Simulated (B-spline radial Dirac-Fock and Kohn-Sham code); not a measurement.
**Core and valence levels of Cm⁵⁰⁺**

System: the Cm⁵⁰⁺ ion, configuration [Kr] 4d10; nuclear rms radius 5.8153 fm (A = 247).

Input of the calculation (task.json; shells as n, l, electrons):

```json
{"items": [{
  "Z": 96,
  "q": 50,
  "cfg": [[1, 0, 2], [2, 0, 2], [2, 1, 6], [3, 0, 2], [3, 1, 6], [3, 2, 10], [4, 0, 2], [4, 1, 6], [4, 2, 10]],
  "A": 247,
  "rrms": 5.8153,
  "do": ["binding"]
}]}
```

Run with: `python xray_run.py task.json out`

The computed values come from a radial finite-basis atomic code: relaxed Dirac-Fock hole states (ΔSCF) with Breit and QED corrections and a finite nucleus. The model has no electron correlation. Energies are counted from the vacuum level.

All terms are in eV, carry their sign (relaxation lowers the binding energy) and add up to the binding energy; ⟨r⟩ is the mean radius of the orbital in the initial state.

```tsv
subshell	−ε (Koopmans)	relaxation	Gaunt	retardation	QED	binding energy	⟨r⟩ (bohr)
K (1s)	131631.0	-76.74	-619.08	60.35	-298.53	130697.0	0.013
L1 (2s)	27155.8	-33.72	-78.84	6.41	-50.82	26998.8	0.053
L2 (2p1/2)	26282.3	-39.75	-131.31	12.30	-5.09	26118.5	0.043
L3 (2p3/2)	21539.0	-32.96	-82.14	19.92	-6.91	21436.9	0.053
M1 (3s)	8806.8	-10.45	-17.06	1.45	-12.15	8768.6	0.137
M2 (3p1/2)	8413.9	-11.73	-27.55	2.12	-1.61	8375.1	0.128
M3 (3p3/2)	7278.4	-9.41	-17.13	4.27	-1.96	?	0.147
M4 (3d3/2)	6674.4	-12.00	-12.37	1.15	0.78	6652.0	0.126
M5 (3d5/2)	6451.2	-11.16	-8.93	1.26	0.23	6432.7	0.132
N1 (4s)	3870.3	-1.88	-5.36	0.55	-3.79	3859.8	0.282
N2 (4p1/2)	3689.6	-2.05	-8.38	0.72	-0.48	3679.4	0.278
N3 (4p3/2)	3332.6	-1.60	-5.15	1.40	-0.62	3326.6	0.306
N4 (4d3/2)	3050.0	-1.84	-3.60	0.44	0.22	3045.2	0.295
N5 (4d5/2)	2980.5	-1.66	-2.56	0.49	0.05	2976.8	0.303
```

Q: Which binding energy belongs in the row of M3 (3p3/2)?

A: 7254.2 eV, the sum of the terms in that row (to rounding).

For the deepest level, K (1s), the Breit terms make up -0.427 % of the binding energy, QED -0.228 % and orbital relaxation -0.059 %.

Going to the tabulated ground configuration of the next ion removes an electron from N5 (4d5/2), computed at 2976.8 eV. NIST lists 2976 ± 4 eV as the ionisation energy of this species (theoretical), -0.77 eV from the computed value, within the stated uncertainty.
